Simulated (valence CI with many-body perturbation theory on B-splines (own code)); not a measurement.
Energy levels of Fm LIX

Method: valence CI with perturbative core correlation (CI+MBPT): six valence electrons over a frozen Dirac-Fock core [Kr], a basis of 7 s, 7 p, 8 d, 6 f, 4 g, 1 h functions for each j, with the one-electron correlation potential Σ1, the two-electron term Σ2, the three-electron term Σ3, Breit, model QED; selected CI, second order for the rest, scaled by the run's own slope (own B-spline code, finite nucleus).

No measured spectrum was set against this ion. As an estimate, large intervals hold to a few tenths of a per cent, small ones and those within an open d or f shell to about a per cent. Among the levels kept, up to 690 cm⁻¹ of a level comes from second order outside the variational space, and about a tenth of that is noise between levels of different J, which matters for small intervals. The list stops below the first excitations out of the core. Only levels of the ground parity were solved; by the run's estimate the other parity begins above the list, which can be wrong where configurations are misplaced.

Levels 1 to 29 of 29, with energies above the lowest level, (4d3/2^4 4d5/2^2) J=4. "Leading %" is the weight of the configuration and term that name the level; weights of strongly mixed levels are sums over their largest components and can fall short, and the name can then belong to a minority configuration. In the jj column 3d3/2^4 stands for four electrons in 3d with j = 3/2. Lifetimes count E1, E2, E3, M1 and M2 decay at the calculated energies, and are blank where another channel may lead or the interval is too uncertain; long ones can be off by a factor of two.

```
No.  Configuration  Term  J  E (cm⁻¹)  Leading %  Lifetime  Second component      g               Leading jj
  1            4d6    3F  4         0         42                 24 % 4d6 5D  1.213   4d3/2^4 4d5/2^2 (99 %)
  2            4d6    3P  2     37086         36    88.4 s       23 % 4d6 3D  1.226   4d3/2^4 4d5/2^2 (99 %)
  3            4d6    3P  0    132430         59    203 ms       31 % 4d6 1S          4d3/2^4 4d5/2^2 (98 %)
  4            4d6    5D  3    667210         54    136 ns       29 % 4d6 3F  1.310   4d3/2^3 4d5/2^3 (99 %)
  5            4d6    5D  4    670190         46    156 ns       23 % 4d6 3H  1.187   4d3/2^3 4d5/2^3 (99 %)
  6            4d6    5D  1    690840         40    117 ns       32 % 4d6 3P  1.211   4d3/2^3 4d5/2^3 (99 %)
  7            4d6    3G  5    710570         62    709 ns       37 % 4d6 3H  1.129  4d3/2^3 4d5/2^3 (100 %)
  8            4d6    3H  6    713620         63   1.03 ms       37 % 4d6 1I  1.096   4d3/2^3 4d5/2^3 (99 %)
  9            4d6    3F  2    742620         46    248 ns       27 % 4d6 3P  1.007   4d3/2^3 4d5/2^3 (99 %)
 10            4d6    3D  3    751300         34    425 ns       24 % 4d6 3G  1.069   4d3/2^3 4d5/2^3 (99 %)
 11            4d6    3P  0    786610         54                 40 % 4d6 1S          4d3/2^3 4d5/2^3 (97 %)
 12            4d6    3P  1    816370         74    318 ns       21 % 4d6 3D  1.285   4d3/2^3 4d5/2^3 (99 %)
 13            4d6    1G  4    819980         49   9.86 μs       25 % 4d6 3F  1.052   4d3/2^3 4d5/2^3 (99 %)
 14            4d6    3F  3    824270         58    669 ns       36 % 4d6 1F  1.056   4d3/2^3 4d5/2^3 (99 %)
 15            4d6    1D  2    824800         29   1.97 μs       25 % 4d6 3P  1.119   4d3/2^3 4d5/2^3 (98 %)
 16            4d6    5D  2   1360500         66   68.2 ns       21 % 4d6 3P  1.418   4d3/2^2 4d5/2^4 (99 %)
 17            4d6    5D  0   1372400         66   60.8 ns       31 % 4d6 1S          4d3/2^2 4d5/2^4 (99 %)
 18            4d6    3H  4   1389900         42   88.8 ns       33 % 4d6 3F  1.107   4d3/2^2 4d5/2^4 (99 %)
 19            4d6    5D  3   1400100         37   92.2 ns       18 % 4d6 3G  1.202   4d3/2^2 4d5/2^4 (98 %)
 20            4d6    3H  5   1412800         62    147 ns       37 % 4d6 3G  1.086   4d3/2^2 4d5/2^4 (99 %)
 21            4d6    1I  6   1430800         63    260 ns       37 % 4d6 3H  1.052   4d3/2^2 4d5/2^4 (99 %)
 22            4d6    3F  3   1443500         43    132 ns       34 % 4d6 3G  0.993   4d3/2^2 4d5/2^4 (99 %)
 23            4d6    3D  1   1445200         51    108 ns       37 % 4d6 3P  0.977   4d3/2^2 4d5/2^4 (99 %)
 24            4d6    1G  4   1461600         47    187 ns       40 % 4d6 3G  1.038   4d3/2^2 4d5/2^4 (99 %)
 25            4d6    3F  2   1466400         35    164 ns       30 % 4d6 3P  1.049   4d3/2^2 4d5/2^4 (99 %)
 26            4d6    3F  2   1523100         62    105 ns       23 % 4d6 3P  0.911   4d3/2^2 4d5/2^4 (99 %)
 27            4d6    3F  4   1546400         62    174 ns       34 % 4d6 1G  1.155   4d3/2^2 4d5/2^4 (99 %)
 28            4d6    1D  2   1621000         71    205 ns       12 % 4d6 3P  1.035   4d3/2^2 4d5/2^4 (98 %)
 29            4d6    1S  0   1707200         76    160 ns       22 % 4d6 3P          4d3/2^2 4d5/2^4 (98 %)
```

The ionisation energy to 4d5 2D_5/2 of the next ion comes out as 3731.3 eV (NIST: 3730 ± 6 eV (theoretical)). All 29 levels together are meant to be complete up to 1711300 cm⁻¹.

Time and hardware: the run behind this needed 18 min of wall time on one thread of Intel Xeon at 2.3 GHz. The host was shared, so the time is rough.
